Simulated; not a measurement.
Results of a calculation; reference values are marked as such.
Q: Coulomb parameter of the 3d shell of the scandium ion Sc+ in the model configuration [Ar] 3d1 4s1, as a second difference U = [E(n + 0.5) + E(n - 0.5) - 2 E(n)] / (0.5)^2 with all orbitals relaxed. "Bare": the charge of the atom changes with n. "Screened": the 4s shell takes up the change at fixed total charge, which measures U(3d,3d) + U(4s,4s) - 2 U(3d,4s). Level of theory: scalar-relativistic Kohn-Sham, PBE, spin-unpolarised, spherical densities, finite nucleus; Fermi nuclear charge, rms radius 3.5459 fm (a radial shooting solver on a logarithmic mesh with Libxc functionals). Estimate both.

A: U(bare) = 10.989 eV, U(screened by 4s) = 2.160 eV, against the Slater integral F0(3d,3d) = 14.957 eV with frozen orbitals.

Timing: 5 timed runs behind this took 0.1 to 0.11 s of wall time each (median 0.11 s), on one thread of Arm Neoverse N1. The hosts were shared with other jobs.
